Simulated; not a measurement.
Cost and result up the ladder for ZnMe(CN) (C₂H₃NZn) (7 atoms). Charge 0, multiplicity 1. Geometry: B3LYP-D4/def2-SVP.

```xyz
7

Zn    0.5036    0.0664    0.2267
C    -1.2477   -0.1644   -0.5619
H    -1.4820   -1.2335   -0.6867
H    -1.2963    0.3154   -1.5524
H    -2.0255    0.2852    0.0757
C     2.2475    0.2961    1.0121
N     3.3004    0.4348    1.4865
```

The program on 4 threads of Intel Xeon on a shared host. Times are rough, and most runs start from the orbitals of an earlier one. CAM-B3LYP-D4/def2-TZVP serves as the yardstick here, not as an exact answer. Differences are given only for rows in sets of like size (and for xTB, whose basis is part of the method), since another set adds its own error. Binding counts from free atoms at the same level (Zn singlet, C triplet, H doublet, N quartet; other spins of the atoms weren't run), without zero-point energy or a counterpoise term.

The 6-31G sets use Cartesian d functions. B3LYP takes the VWN-RPA correlation. Correlated methods freeze 12 core orbitals.

Correlated methods converge slowly with the basis.

| level | functions | wall time | binding energy per atom (eV) | difference from CAM-B3LYP-D4/def2-TZVP (eV) |
| --- | --- | --- | --- | --- |
| HF/STO-3G | 36 | 0.4 s | 3.10 | – |
| PBE-D4/def2-SVP | 88 | 1.5 s | 4.03 | – |
| B3LYP-D4/6-31G | 62 | 1.5 s | 3.83 | – |
| HF/def2-TZVP | 159 | 1.9 s | 2.67 | -1.19 |
| PBE-D4/def2-TZVP | 159 | 2.2 s | 3.97 | 0.11 |
| BLYP-D4/def2-TZVP | 159 | 2.3 s | 3.86 | 0.00 |
| MP2/def2-TZVP | 159 | 2.8 s | 3.85 | -0.01 |
| BHLYP-D4/def2-TZVP | 159 | 3.2 s | 3.68 | -0.18 |
| PBE0-D4/def2-TZVPD | 189 | 4.1 s | 3.87 | 0.01 |
| r2SCAN-D4/def2-TZVPD | 189 | 4.2 s | 3.86 | 0.00 |
| r2SCAN-D4/def2-TZVP | 159 | 4.3 s | 3.86 | 0.00 |
| CAM-B3LYP-D4/def2-TZVP | 159 | 4.4 s | 3.86 | 0.00 |
| r2SCANh-D4/def2-TZVP | 159 | 6.5 s | 3.82 | -0.04 |
| CCSD(T)/def2-TZVPP | 199 | 61 s | 3.75 | -0.11 |
